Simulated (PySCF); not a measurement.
H₄O, charge +2. Atoms are numbered in the order given.

```xyz
5

O      0.0000     0.0000     0.0000
H     -0.6029     0.6029    -0.6029
H      0.6029     0.6029     0.6029
H      0.6029    -0.6029    -0.6029
H     -0.6029    -0.6029     0.6029
```
Charge +2, spin multiplicity 1.

Geometry optimised at r2SCAN-D4/def2-TZVPD.

Method: SMD-ωB97X/def2-SVP run with PySCF.

Solvation free energies are E(SMD) − E(gas) at the gas-phase geometry, for 1 M in both phases. The solute is hypothetical: this dication would give up a proton to a real solvent, and SMD wasn't fitted to such ions, so the values show what the model gives for a frozen ion.

```tsv
solvent	ΔG(solv) (kcal/mol)	its non-electrostatic (CDS) part
water	-354.8	3.1
ethanol	-342.5	-0.2
toluene	?	?
```

**Question.** Fill in the missing entries. (An estimate is asked for; the answer gives what the named calculation found.)

**Answer.** 
- toluene, ΔG(solv) (kcal/mol): -171.3
- toluene, its non-electrostatic (CDS) part: -0.7
